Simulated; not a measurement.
The gradient vanishes at this geometry of SnH3 (point group D3h).

```xyz
4

Sn     0.0000     0.0000     0.0000
H      1.6958     0.0000     0.0000
H     -0.8479     1.4686     0.0000
H     -0.8479    -1.4686     0.0000
```
Charge 0, spin multiplicity 2.

Minimum or saddle, according to PBE-D3(BJ)/def2-TZVP with def2 ECPs, unrestricted?

First-order saddle, 656i cm⁻¹. Vibrational wavenumbers (cm⁻¹): 656i, 636, 636, 1922, 1959, 1959. The lowest imaginary mode moves mainly H2, H3, H4. Stepping along it and relaxing lowers the energy by 6.90 kcal/mol: the bonds are kept, in a shape that is pyramidal, angles summing to 328° (that point against this one: sorted bond angles differing by up to 11°), and the point group is then C3v (minimum). The finite-difference Hessian keeps the D3 coordination weights fixed. At the final point <S²> = 0.75. Spin–orbit coupling is left out, which matters for heavy atoms.
